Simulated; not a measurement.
Consider the ligand exchange at the Al–C bond: `C#[C][Al]([F])[F]` + NH₃ → `[NH2][Al]([F])[F]` + `C#C`.

Calculated with an electronic-structure code (gas phase, PBE0-D4/def2-TZVP geometries, no zero-point term in ΔE). CCSD(T)/CBS is the MP2 limit (def2-TZVPP, def2-QZVPP) plus CCSD(T) − MP2 in def2-TZVPP, frozen cores. This one scheme is used for every species. DFT in def2-TZVPP. One conformer a species, not always the lowest.

**Question.** Is it downhill or uphill in electronic energy at CCSD(T)/CBS, and by how much? (Estimate.)

**Answer.** The calculation gave: Downhill: ΔE = -0.32 eV.

**Question.** What do these levels give: revPBE-D4, r2SCANh-D4, ωB97X-V, r2SCAN, SCS-MP2/def2-TZVPP, SCS-MP2/def2-QZVPP? (An estimate is asked.)

**Answer.** Computed: revPBE-D4 -0.26, r2SCANh-D4 -0.32, ωB97X-V -0.33, r2SCAN -0.31, SCS-MP2/def2-TZVPP -0.32, SCS-MP2/def2-QZVPP -0.33 eV.

Largest T1 diagnostic among the species: 0.014.

From BLYP to BHLYP (50 % exact exchange), in def2-TZVPP and without D4, ΔE moves by −0.05 eV. In def2-TZVPP, CCSD(T) changes the Hartree–Fock value by +0.04 eV (the triples alone add +0.02 eV) and MP2 changes it by +0.03 eV. Leaving LDA and LC-ωPBE aside and taking each functional with its dispersion term where it has one, the values, not all of them listed here, spread over 0.12 eV, from CAM-B3LYP-D4 to B97M-V. LDA lies −0.09 eV from PBE without D4.

Wall-clock times of runs on species here (4 to 6 atoms): revPBE-D4/def2-TZVPP single point (4 runs), 0.3 to 1.8 s each; PBE-D4/def2-TZVPP single point (4 runs), 0.4 to 2.2 s each; PBE0-D4/def2-TZVP relaxation (4 runs), 2.4 to 24 s each; PBE0-D4/def2-TZVP vibrational analysis (4 runs), 6 to 80 s each. They ran on 2 to 4 threads of AMD EPYC 7R13 or Arm Neoverse V1 (where recorded). Some hosts were shared, and the program was a development build.
